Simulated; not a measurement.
Ionisation ladder of americium, from Am LXVII to Am LXXXVIII. Each ion is in the ground configuration listed by NIST, and IE = E(next ion) - E(this ion). All-electron calculation, Dirac Kohn-Sham, exchange-only PBE, spin-unpolarised, spherical densities, finite nucleus; open shells fill j = l - 1/2 first; Fermi nuclear charge, rms radius 5.9048 fm. Program: a radial shooting solver on a logarithmic mesh with Libxc functionals.

species      configuration  IE, Delta-SCF (eV)  -e(HOMO) (eV)   HOMO  IE, NIST (eV)    kind  error (eV)
Am LXVII     [Ar] 3d10 4s1              5067.3         5024.6  4s1/2           5050  theory       +17.3
Am LXVIII        [Ar] 3d10              8047.3         7958.7  3d5/2           8040  theory        +7.3
Am LXIX           [Ar] 3d9              8225.5         8136.2  3d5/2           8210  theory       +15.5
Am LXX            [Ar] 3d8              8405.1         8315.1  3d5/2           8390  theory       +15.1
Am LXXI           [Ar] 3d7              8586.1         8495.4  3d5/2           8590  theory        -3.9
Am LXXII          [Ar] 3d6              8768.5         8677.0  3d5/2           8770  theory        -1.5
Am LXXIII         [Ar] 3d5              8952.2         8860.1  3d5/2           8950  theory        +2.2
Am LXXIV          [Ar] 3d4              9385.1         9288.9  3d3/2           9380  theory        +5.1
Am LXXV           [Ar] 3d3              9578.6         9481.6  3d3/2           9560  theory       +18.6
Am LXXVI          [Ar] 3d2              9773.4         9675.8  3d3/2           9770  theory        +3.4
Am LXXVII         [Ar] 3d1              9969.5         9871.2  3d3/2           9960  theory        +9.5
Am LXXVIII            [Ar]             10507.8        10424.2  3p3/2          10490  theory       +17.8
Am LXXIX      [Ne] 3s2 3p5             10675.3        10591.5  3p3/2          10650  theory       +25.3
Am LXXX       [Ne] 3s2 3p4             10843.0        10759.1  3p3/2          10830  theory       +13.0
Am LXXXI      [Ne] 3s2 3p3             11010.9        10926.9  3p3/2          11000  theory       +10.9
Am LXXXII     [Ne] 3s2 3p2             12447.4        12352.2  3p1/2          12400  theory       +47.4
Am LXXXIII    [Ne] 3s2 3p1             12637.7        12542.6  3p1/2          12600  theory       +37.7
Am LXXXIV         [Ne] 3s2             13054.2        12967.5  3s1/2          13000  theory       +54.2
Am LXXXV          [Ne] 3s1             13228.2        13141.0  3s1/2          13190  theory       +38.2
Am LXXXVI             [Ne]               27173          26950  2p3/2          27110  theory       +62.5
Am LXXXVII    [He] 2s2 2p5               27619          27395  2p3/2          27550  theory       +68.7
Am LXXXVIII   [He] 2s2 2p4               28066          27842  2p3/2          28040  theory       +26.1

Reference values: NIST Atomic Spectra Database (exp. = measured, semi-emp. = semi-empirical, theory = theoretical value adopted there). The ionisation energy per charge of the ion left behind rises most, in proportion, at Am LXXXVI ([Ne]), from 155.63 to 315.96 eV. Spin polarisation and multiplet splitting are left out, so open shells lie too high by an amount that depends on their filling.

Beside tabulated values, note that spin-unpolarised runs miss the spin-polarisation part of the exchange energy of open shells.

Run times: 23 timed runs behind this took 0.03 to 0.07 s of wall time each (median 0.06 s), on one thread (processor not recorded).
